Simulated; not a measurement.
The geometry has D6h symmetry (within 0.05 Å) and had no frequency check at the DFT level, so a distortion to lower symmetry isn't ruled out.

Species: circumcircumcoronene C96H24 (charge 0, multiplicity 1).

The numbers are results of PBE-D3(BJ)/def2-SVP, not measurements. No frequencies were computed at this level.

Input:
```yaml
crystal:
  periodic: [false, false, false]
  atoms:
    - { symbol: C, position_ang: [-8.533794, -0.661217, 0.000856] }
    - { symbol: C, position_ang: [-8.603917, 0.659263, 0.004206] }
    - { symbol: C, position_ang: [-7.326584, 1.412349, -0.035574] }
    - { symbol: C, position_ang: [-7.349159, 2.790528, 0.000148] }
    - { symbol: C, position_ang: [-6.147852, 3.562494, 0.002717] }
    - { symbol: C, position_ang: [-6.125077, 4.972553, -0.030375] }
    - { symbol: C, position_ang: [-4.932962, 5.691572, -0.001468] }
    - { symbol: C, position_ang: [-4.896272, 7.066917, -0.019506] }
    - { symbol: C, position_ang: [-3.691932, 7.768382, 0.007059] }
    - { symbol: C, position_ang: [-2.455719, 7.087836, 0.00292] }
    - { symbol: C, position_ang: [-1.236394, 7.754417, 0.015165] }
    - { symbol: C, position_ang: [0.000268, 7.092336, -0.007076] }
    - { symbol: C, position_ang: [1.214097, 7.753142, 0.019429] }
    - { symbol: C, position_ang: [2.482568, 7.077897, 0.021501] }
    - { symbol: C, position_ang: [3.701557, 7.758073, -0.012181] }
    - { symbol: C, position_ang: [4.834964, 7.117421, 0.018828] }
    - { symbol: C, position_ang: [4.910331, 5.624456, -0.009673] }
    - { symbol: C, position_ang: [6.138335, 4.937532, 0.011005] }
    - { symbol: C, position_ang: [6.136968, 3.504618, -0.026006] }
    - { symbol: C, position_ang: [7.338458, 2.798972, 0.006923] }
    - { symbol: C, position_ang: [7.374121, 1.423858, -0.008346] }
    - { symbol: C, position_ang: [8.594989, 0.664721, 0.010638] }
    - { symbol: C, position_ang: [8.576757, -0.682449, -0.037764] }
    - { symbol: C, position_ang: [7.342499, -1.387837, 0.050521] }
    - { symbol: C, position_ang: [7.327644, -2.814508, 0.00466] }
    - { symbol: C, position_ang: [6.154623, -3.537959, -0.013466] }
    - { symbol: C, position_ang: [6.092896, -4.947787, 0.035628] }
    - { symbol: C, position_ang: [4.903915, -5.650483, -0.013634] }
    - { symbol: C, position_ang: [4.847039, -7.055075, -0.061165] }
    - { symbol: C, position_ang: [3.670463, -7.781039, 0.003022] }
    - { symbol: C, position_ang: [2.41717, -7.058935, -0.024808] }
    - { symbol: C, position_ang: [1.247226, -7.798039, 0.006089] }
    - { symbol: C, position_ang: [0.037512, -7.070184, 0.003073] }
    - { symbol: C, position_ang: [-1.220725, -7.740838, 0.018911] }
    - { symbol: C, position_ang: [-2.380621, -7.065643, -0.019933] }
    - { symbol: C, position_ang: [-3.697179, -7.734035, 0.032847] }
    - { symbol: C, position_ang: [-4.841387, -7.039256, 0.000308] }
    - { symbol: C, position_ang: [-4.913183, -5.650819, 0.013511] }
    - { symbol: C, position_ang: [-6.079801, -4.960462, -0.004206] }
    - { symbol: C, position_ang: [-6.145565, -3.56256, -0.043539] }
    - { symbol: C, position_ang: [-7.343945, -2.83851, 0.005567] }
    - { symbol: C, position_ang: [-7.342555, -1.44012, 0.011763] }
    - { symbol: C, position_ang: [-6.143418, -0.685608, -0.002129] }
    - { symbol: C, position_ang: [-6.153091, 0.74076, 0.007094] }
    - { symbol: C, position_ang: [-4.911075, 1.429963, -0.00119] }
    - { symbol: C, position_ang: [-4.899479, 2.860606, -0.008916] }
    - { symbol: C, position_ang: [-3.684938, 3.52041, -0.0251] }
    - { symbol: C, position_ang: [-3.67297, 4.953585, 0.016724] }
    - { symbol: C, position_ang: [-2.473094, 5.657893, 0.002398] }
    - { symbol: C, position_ang: [-1.247124, 4.963739, 0.008943] }
    - { symbol: C, position_ang: [0.02411, 5.621141, 0.011873] }
    - { symbol: C, position_ang: [1.222561, 4.964274, 0.009865] }
    - { symbol: C, position_ang: [2.433613, 5.66684, -0.01558] }
    - { symbol: C, position_ang: [3.662697, 4.953315, -0.000487] }
    - { symbol: C, position_ang: [3.670478, 3.548843, 0.006097] }
    - { symbol: C, position_ang: [4.901745, 2.873144, -0.005588] }
    - { symbol: C, position_ang: [4.9106, 1.40602, 0.013203] }
    - { symbol: C, position_ang: [6.138969, 0.691171, 0.014296] }
    - { symbol: C, position_ang: [6.107376, -0.65823, 0.048172] }
    - { symbol: C, position_ang: [4.945638, -1.418537, -0.025414] }
    - { symbol: C, position_ang: [4.905533, -2.833759, 0.026807] }
    - { symbol: C, position_ang: [3.666471, -3.55703, 0.032603] }
    - { symbol: C, position_ang: [3.666819, -4.932025, -0.011097] }
    - { symbol: C, position_ang: [2.445346, -5.652651, -0.010807] }
    - { symbol: C, position_ang: [1.252432, -4.959361, -0.041089] }
    - { symbol: C, position_ang: [-0.031886, -5.672645, 0.0195] }
    - { symbol: C, position_ang: [-1.189325, -4.933215, 0.010496] }
    - { symbol: C, position_ang: [-2.440767, -5.684713, -0.019346] }
    - { symbol: C, position_ang: [-3.667525, -4.941972, -0.011382] }
    - { symbol: C, position_ang: [-3.692388, -3.531537, 0.031205] }
    - { symbol: C, position_ang: [-4.885977, -2.846701, -0.04538] }
    - { symbol: C, position_ang: [-4.89739, -1.426162, -0.014838] }
    - { symbol: C, position_ang: [-3.657665, -0.720014, 0.013855] }
    - { symbol: C, position_ang: [-3.665236, 0.68922, -0.020147] }
    - { symbol: C, position_ang: [-2.432167, 1.384869, 0.013055] }
    - { symbol: C, position_ang: [-2.441008, 2.76561, -0.020532] }
    - { symbol: C, position_ang: [-1.214406, 3.540444, -0.004086] }
    - { symbol: C, position_ang: [-0.011699, 2.84327, -0.033581] }
    - { symbol: C, position_ang: [1.224351, 3.540084, -0.026136] }
    - { symbol: C, position_ang: [2.412717, 2.821895, 0.013572] }
    - { symbol: C, position_ang: [2.450677, 1.447028, -0.032064] }
    - { symbol: C, position_ang: [3.639316, 0.653347, -0.032227] }
    - { symbol: C, position_ang: [3.682634, -0.695659, -0.007184] }
    - { symbol: C, position_ang: [2.478497, -1.435653, 0.004863] }
    - { symbol: C, position_ang: [2.414197, -2.808687, 0.01738] }
    - { symbol: C, position_ang: [1.224171, -3.553051, -0.001411] }
    - { symbol: C, position_ang: [0.058685, -2.835965, 0.009699] }
    - { symbol: C, position_ang: [-1.24862, -3.558426, -0.024736] }
    - { symbol: C, position_ang: [-2.468608, -2.801823, -0.005772] }
    - { symbol: C, position_ang: [-2.458104, -1.409609, -0.001374] }
    - { symbol: C, position_ang: [-1.235093, -0.694203, 0.009878] }
    - { symbol: C, position_ang: [-1.225981, 0.714628, -0.010519] }
    - { symbol: C, position_ang: [-0.030708, 1.414713, 0.00793] }
    - { symbol: C, position_ang: [1.230564, 0.71016, 0.016917] }
    - { symbol: C, position_ang: [1.237065, -0.733942, -0.023122] }
    - { symbol: C, position_ang: [-0.000508, -1.395311, 0.025806] }
    - { symbol: H, position_ang: [-9.472545, -1.243251, -0.002358] }
    - { symbol: H, position_ang: [-9.461989, 1.216155, 0.006172] }
    - { symbol: H, position_ang: [-8.290527, 3.355885, 0.005776] }
    - { symbol: H, position_ang: [-7.042739, 5.458816, 0.01276] }
    - { symbol: H, position_ang: [-5.791158, 7.5784, -0.013697] }
    - { symbol: H, position_ang: [-3.686492, 8.81072, -0.002429] }
    - { symbol: H, position_ang: [-1.229046, 8.822785, -0.004803] }
    - { symbol: H, position_ang: [1.231836, 8.853439, 0.015999] }
    - { symbol: H, position_ang: [3.720957, 8.794822, 0.002606] }
    - { symbol: H, position_ang: [5.796379, 7.60185, 0.018381] }
    - { symbol: H, position_ang: [7.015247, 5.501125, -0.019844] }
    - { symbol: H, position_ang: [8.247958, 3.364044, -0.018431] }
    - { symbol: H, position_ang: [9.495786, 1.222086, -0.000688] }
    - { symbol: H, position_ang: [9.507182, -1.231167, -0.000844] }
    - { symbol: H, position_ang: [8.285892, -3.337398, 0.020929] }
    - { symbol: H, position_ang: [7.05009, -5.486342, 0.000529] }
    - { symbol: H, position_ang: [5.817445, -7.612863, 0.002295] }
    - { symbol: H, position_ang: [3.693533, -8.837867, -0.009432] }
    - { symbol: H, position_ang: [1.194329, -8.862874, -0.033633] }
    - { symbol: H, position_ang: [-1.2523, -8.804007, -0.038197] }
    - { symbol: H, position_ang: [-3.67808, -8.792088, 0.025085] }
    - { symbol: H, position_ang: [-5.795115, -7.604934, 0.015575] }
    - { symbol: H, position_ang: [-7.047133, -5.472324, 0.003365] }
    - { symbol: H, position_ang: [-8.248044, -3.357934, -0.019615] }
basis:
  gaussian: { orbitals: def2-svp }
hamiltonian:
  xc: pbe
  dispersion: d3bj
relax:
  max_steps: 150
  f_tol: 0.02
scf:
  lower_state_search: "off"
```

Output:

```
[...]
these checks for a lower state are left out or cut short: stability, starts, cluster_reference, orbital_swaps, neighbouring_geometries, increment
16560 factors; their error is unknown
mean field -99768.20623786 eV, -3666.4139539224 hartree, gradient 4.7e-6 eV, S^2 0.000000; 0 other end points of the search recorded, 0 dependent functions left out
reference -99768.20634851 eV, -3666.4139579887 hartree; 300, 300 occupied and 1164, 1164 virtual orbitals, 16560 factors
relax step   3: F+E_penalty+E_count = -99775.75939461 eV  Δ(F+E_penalty+E_count) = -7.249e-1 eV  max|allowed force component| = 4.679e-2 eV/Å  Δτ_max = 0.0489 Å  (32 SCF iters, accepted)
these checks for a lower state are left out or cut short: stability, starts, cluster_reference, orbital_swaps, neighbouring_geometries, increment
16560 factors; their error is unknown
mean field evaluation 64: about -99768.2081 eV, gradient 1.2e-2 eV
mean field -99768.20805481 eV, -3666.4140206940 hartree, gradient 4.5e-6 eV, S^2 0.000000; 0 other end points of the search recorded, 0 dependent functions left out
reference -99768.20816547 eV, -3666.4140247605 hartree; 300, 300 occupied and 1164, 1164 virtual orbitals, 16560 factors
relax step   4: F+E_penalty+E_count = -99775.76074383 eV  Δ(F+E_penalty+E_count) = -1.349e-3 eV  max|allowed force component| = 1.070e-2 eV/Å  Δτ_max = 0.0094 Å  (33 SCF iters, accepted)
Total energy: -99775.76085448 eV, -3666.6915809625 hartree
Atom 0 at    -8.665907    -0.688662    -0.003359 Å, force    -0.000271    -0.000483    -0.000936 eV/Å
Atom 1 at    -8.666279     0.683224    -0.003301 Å, force     0.001339     0.000604    -0.000248 eV/Å
Atom 2 at    -7.436587     1.439588    -0.003955 Å, force    -0.001908     0.001466    -0.000848 eV/Å
Atom 3 at    -7.416237     2.840578    -0.003242 Å, force     0.000692    -0.000423    -0.000210 eV/Å
Atom 4 at    -6.201129     3.577875    -0.003164 Å, force     0.000602     0.001082    -0.000453 eV/Å
Atom 5 at    -6.171027     4.998906    -0.002109 Å, force    -0.001099    -0.000513    -0.000123 eV/Å
Atom 6 at    -4.968418     5.717839    -0.001482 Å, force     0.000002    -0.000087    -0.000926 eV/Å
Atom 7 at    -4.929027     7.161029    -0.000235 Å, force     0.000100    -0.000957    -0.000159 eV/Å
Atom 8 at    -3.741116     7.847293     0.000424 Å, force    -0.000425    -0.001442    -0.000028 eV/Å
Atom 9 at    -2.471251     7.160569     0.000029 Å, force     0.001727     0.000375     0.001450 eV/Å
Atom 10 at    -1.247763     7.843387     0.001460 Å, force     0.000105    -0.000264    -0.001088 eV/Å
Atom 11 at    -0.001615     7.159803     0.001013 Å, force    -0.001419    -0.001406    -0.000162 eV/Å
Atom 12 at     1.244042     7.844170     0.001671 Å, force     0.002739     0.000392    -0.000502 eV/Å
Atom 13 at     2.467996     7.162080     0.001012 Å, force    -0.002998     0.001199     0.000693 eV/Å
Atom 14 at     3.737460     7.849516     0.000976 Å, force     0.001354    -0.000117     0.000053 eV/Å
Atom 15 at     4.925801     7.163952     0.000967 Å, force    -0.000643     0.000222    -0.000597 eV/Å
Atom 16 at     4.966050     5.720844     0.000926 Å, force     0.001106    -0.000480    -0.001240 eV/Å
Atom 17 at     6.169123     5.002652     0.000638 Å, force    -0.000560    -0.000467     0.000448 eV/Å
Atom 18 at     6.200053     3.581675     0.000664 Å, force    -0.000348     0.000712    -0.000259 eV/Å
Atom 19 at     7.415592     2.845100     0.000026 Å, force    -0.000560    -0.000042    -0.000558 eV/Å
Atom 20 at     7.436884     1.444158     0.000597 Å, force     0.000267    -0.000251     0.001037 eV/Å
Atom 21 at     8.666996     0.688520     0.000207 Å, force    -0.000070    -0.000167     0.001181 eV/Å
Atom 22 at     8.667532    -0.683382     0.002299 Å, force     0.000468    -0.000472    -0.000799 eV/Å
Atom 23 at     7.437956    -1.439951     0.003703 Å, force    -0.000392     0.000255    -0.000055 eV/Å
Atom 24 at     7.417588    -2.840958     0.004938 Å, force     0.001049     0.000448    -0.001556 eV/Å
Atom 25 at     6.202484    -3.578304     0.003649 Å, force    -0.001383    -0.000720    -0.002621 eV/Å
Atom 26 at     6.172285    -4.999326     0.002274 Å, force    -0.000306     0.000608    -0.000033 eV/Å
Atom 27 at     4.969597    -5.718201    -0.001053 Å, force     0.000935     0.000695    -0.000507 eV/Å
Atom 28 at     4.930126    -7.161351    -0.004357 Å, force    -0.000007     0.001355     0.000521 eV/Å
Atom 29 at     3.742210    -7.847592    -0.006837 Å, force     0.000421     0.000036     0.001695 eV/Å
Atom 30 at     2.472301    -7.160922    -0.005739 Å, force     0.000727    -0.001617    -0.000993 eV/Å
Atom 31 at     1.248827    -7.843759    -0.006101 Å, force    -0.000038     0.000653     0.000478 eV/Å
Atom 32 at     0.002799    -7.160044    -0.004906 Å, force    -0.001641    -0.001166    -0.002048 eV/Å
Atom 33 at    -1.242903    -7.844430    -0.003622 Å, force     0.000816     0.000029     0.000050 eV/Å
Atom 34 at    -2.466769    -7.162355    -0.002819 Å, force    -0.001641    -0.000113    -0.000421 eV/Å
Atom 35 at    -3.736275    -7.849807    -0.000332 Å, force     0.000492    -0.000218     0.000706 eV/Å
Atom 36 at    -4.924617    -7.164290     0.000371 Å, force    -0.000239    -0.000392    -0.000618 eV/Å
Atom 37 at    -4.965045    -5.721177    -0.002025 Å, force     0.001367    -0.000241     0.000207 eV/Å
Atom 38 at    -6.168177    -5.003112    -0.002024 Å, force    -0.000050     0.001023     0.000357 eV/Å
Atom 39 at    -6.199216    -3.582098    -0.003999 Å, force     0.000873     0.000107     0.000949 eV/Å
Atom 40 at    -7.414731    -2.845444    -0.003482 Å, force    -0.000135     0.000052    -0.000094 eV/Å
Atom 41 at    -7.435862    -1.444424    -0.004432 Å, force    -0.001140    -0.001840     0.000981 eV/Å
Atom 42 at    -6.189104    -0.715069    -0.005667 Å, force     0.001585     0.000118     0.000967 eV/Å
Atom 43 at    -6.189435     0.710973    -0.005151 Å, force    -0.000110    -0.001926     0.000575 eV/Å
Atom 44 at    -4.953802     1.428693    -0.005072 Å, force    -0.000434     0.000226    -0.000079 eV/Å
Atom 45 at    -4.952170     2.857287    -0.003946 Å, force    -0.001241     0.001319    -0.000087 eV/Å
Atom 46 at    -3.716217     3.573766    -0.003340 Å, force    -0.001149     0.000701    -0.000184 eV/Å
Atom 47 at    -3.713351     5.002756    -0.002137 Å, force    -0.000815    -0.000104     0.000077 eV/Å
Atom 48 at    -2.478632     5.716132    -0.001382 Å, force     0.000502     0.000615     0.000741 eV/Å
Atom 49 at    -1.239203     5.004980    -0.001393 Å, force     0.000864    -0.000859     0.001315 eV/Å
Atom 50 at    -0.001155     5.717867    -0.000276 Å, force    -0.001039     0.001078    -0.000238 eV/Å
Atom 51 at     1.237292     5.005747    -0.000072 Å, force    -0.000461    -0.001377     0.002607 eV/Å
Atom 52 at     2.476265     5.717684     0.000560 Å, force     0.000141    -0.000297    -0.000855 eV/Å
Atom 53 at     3.711425     5.005063     0.000738 Å, force     0.000008    -0.001282     0.002972 eV/Å
Atom 54 at     3.715176     3.576076     0.001073 Å, force     0.000619     0.000426    -0.004640 eV/Å
Atom 55 at     4.951534     2.860370     0.001183 Å, force     0.001999    -0.001865     0.002031 eV/Å
Atom 56 at     4.954106     1.431719     0.001641 Å, force    -0.000207     0.000442    -0.003046 eV/Å
Atom 57 at     6.190176     0.714713     0.001831 Å, force    -0.000495     0.000105     0.000404 eV/Å
Atom 58 at     6.190721    -0.711315     0.002753 Å, force    -0.000107    -0.000298    -0.000724 eV/Å
Atom 59 at     4.955135    -1.429125     0.002135 Å, force    -0.001668     0.000329     0.001321 eV/Å
Atom 60 at     4.953522    -2.857735     0.001898 Å, force    -0.000677    -0.000579     0.000273 eV/Å
Atom 61 at     3.717504    -3.574191    -0.000391 Å, force    -0.000110     0.001113     0.002125 eV/Å
Atom 62 at     3.714547    -5.003140    -0.001837 Å, force    -0.000345    -0.000977    -0.000711 eV/Å
Atom 63 at     2.479745    -5.716510    -0.004043 Å, force     0.001525     0.000778     0.000818 eV/Å
Atom 64 at     1.240366    -5.005310    -0.004387 Å, force    -0.000789    -0.000053    -0.001436 eV/Å
Atom 65 at     0.002333    -5.718178    -0.005006 Å, force    -0.000098     0.000808     0.003091 eV/Å
Atom 66 at    -1.236117    -5.006013    -0.004878 Å, force    -0.001962    -0.000660    -0.003018 eV/Å
Atom 67 at    -2.475141    -5.717932    -0.004129 Å, force     0.000213    -0.000222     0.001353 eV/Å
Atom 68 at    -3.710383    -5.005360    -0.004067 Å, force    -0.000376    -0.000710    -0.001106 eV/Å
Atom 69 at    -3.714245    -3.576417    -0.005533 Å, force     0.000347     0.000051     0.002295 eV/Å
Atom 70 at    -4.950684    -2.860746    -0.005623 Å, force     0.000846    -0.000605    -0.000145 eV/Å
Atom 71 at    -4.953086    -1.432147    -0.006257 Å, force     0.000114     0.001275     0.001682 eV/Å
Atom 72 at    -3.712418    -0.714638    -0.006150 Å, force    -0.000996     0.000196    -0.000394 eV/Å
Atom 73 at    -3.712779     0.711934    -0.005489 Å, force    -0.000694    -0.000331    -0.000254 eV/Å
Atom 74 at    -2.474890     1.428006    -0.004586 Å, force    -0.000378     0.000208     0.000806 eV/Å
Atom 75 at    -2.474552     2.858099    -0.003513 Å, force    -0.000422     0.000675     0.000640 eV/Å
Atom 76 at    -1.239355     3.571797    -0.002201 Å, force    -0.000320     0.000401    -0.002055 eV/Å
Atom 77 at    -0.000288     2.857789    -0.001600 Å, force    -0.000154    -0.000656     0.003429 eV/Å
Atom 78 at     1.238353     3.572559    -0.000214 Å, force    -0.000523     0.000221    -0.005238 eV/Å
Atom 79 at     2.473965     2.859621     0.000398 Å, force     0.000283    -0.000292     0.005297 eV/Å
Atom 80 at     2.475172     1.429507     0.000397 Å, force     0.000142     0.000154    -0.008341 eV/Å
Atom 81 at     3.713512     0.714167     0.001102 Å, force     0.000135     0.000822     0.004901 eV/Å
Atom 82 at     3.714030    -0.712403     0.001016 Å, force    -0.000439     0.000131    -0.005200 eV/Å
Atom 83 at     2.476100    -1.428451    -0.000926 Å, force    -0.000141     0.000462     0.008556 eV/Å
Atom 84 at     2.475776    -2.858529    -0.001490 Å, force     0.000986    -0.000494    -0.006177 eV/Å
Atom 85 at     1.240534    -3.572173    -0.003643 Å, force    -0.000140     0.001169     0.005994 eV/Å
Atom 86 at     0.001434    -2.858141    -0.004234 Å, force    -0.000539    -0.000981    -0.006570 eV/Å
Atom 87 at    -1.237277    -3.572872    -0.005264 Å, force     0.001528     0.000072     0.003998 eV/Å
Atom 88 at    -2.472972    -2.860012    -0.005731 Å, force     0.000738    -0.000134    -0.002636 eV/Å
Atom 89 at    -2.474122    -1.429935    -0.005795 Å, force     0.001995     0.000131     0.001589 eV/Å
Atom 90 at    -1.237414    -0.715469    -0.004669 Å, force    -0.000459    -0.000078    -0.003521 eV/Å
Atom 91 at    -1.237847     0.714279    -0.003977 Å, force     0.001144    -0.000151     0.002335 eV/Å
Atom 92 at     0.000118     1.429562    -0.002230 Å, force     0.000796    -0.000894    -0.005862 eV/Å
Atom 93 at     1.238519     0.715032    -0.001487 Å, force     0.000112     0.000123     0.010049 eV/Å
Atom 94 at     1.238996    -0.714725    -0.001792 Å, force    -0.000020     0.000638    -0.010705 eV/Å
Atom 95 at     0.001008    -1.429961    -0.003905 Å, force    -0.000232     0.001104     0.008129 eV/Å
Atom 96 at    -9.616733    -1.243775    -0.002574 Å, force    -0.001111    -0.000206     0.000044 eV/Å
Atom 97 at    -9.617343     1.237943    -0.002560 Å, force    -0.001106    -0.000301     0.000224 eV/Å
Atom 98 at    -8.370418     3.390952    -0.002539 Å, force    -0.000211    -0.000307     0.000227 eV/Å
Atom 99 at    -7.125161     5.549424    -0.001808 Å, force     0.001120     0.000018     0.000530 eV/Å
Atom 100 at    -5.885123     7.707098     0.000261 Å, force    -0.000146    -0.000934    -0.000217 eV/Å
Atom 101 at    -3.736450     8.948277     0.001340 Å, force     0.000289     0.001539     0.000259 eV/Å
Atom 102 at    -1.248280     8.944902     0.002981 Å, force     0.000010     0.000669    -0.000700 eV/Å
Atom 103 at     1.243922     8.945707     0.002648 Å, force     0.000104    -0.000064    -0.000495 eV/Å
Atom 104 at     3.732128     8.950516     0.000733 Å, force     0.000026     0.001026     0.000763 eV/Å
Atom 105 at     5.881648     7.710437     0.000829 Å, force    -0.000084     0.000138     0.000087 eV/Å
Atom 106 at     7.122915     5.553682     0.000405 Å, force    -0.000175     0.000953     0.000013 eV/Å
Atom 107 at     8.369374     3.396081    -0.001042 Å, force     0.001503     0.000277     0.000516 eV/Å
Atom 108 at     9.617749     1.243777    -0.001745 Å, force     0.000948    -0.000245     0.001127 eV/Å
Atom 109 at     9.618809    -1.237793     0.002241 Å, force    -0.000145    -0.000177     0.000257 eV/Å
Atom 110 at     8.371817    -3.391336     0.005724 Å, force    -0.001016     0.000992     0.000199 eV/Å
Atom 111 at     7.126375    -5.549864     0.003346 Å, force    -0.000469    -0.000771    -0.000640 eV/Å
Atom 112 at     5.886239    -7.707322    -0.005021 Å, force     0.000746    -0.000350     0.000490 eV/Å
Atom 113 at     3.737665    -8.948587    -0.009429 Å, force    -0.000782    -0.001120     0.000466 eV/Å
Atom 114 at     1.249076    -8.945289    -0.007088 Å, force     0.001110    -0.000012     0.000359 eV/Å
Atom 115 at    -1.242691    -8.945952    -0.002937 Å, force    -0.000540    -0.000423    -0.000149 eV/Å
Atom 116 at    -3.730923    -8.950828     0.001497 Å, force    -0.000053    -0.000249    -0.000441 eV/Å
Atom 117 at    -5.880352    -7.710940     0.002931 Å, force    -0.000625     0.000098    -0.001002 eV/Å
Atom 118 at    -7.121885    -5.554351     0.000025 Å, force     0.000843     0.000186    -0.000800 eV/Å
Atom 119 at    -8.368586    -3.396470    -0.001653 Å, force     0.000779     0.001767    -0.000993 eV/Å
Dipole moment:     0.000003     0.000140     0.000951 e Å
Checks for a lower state left out: stability, starts, cluster_reference, orbital_swaps, neighbouring_geometries, increment
```

Cost: roughly 60 core-minutes.
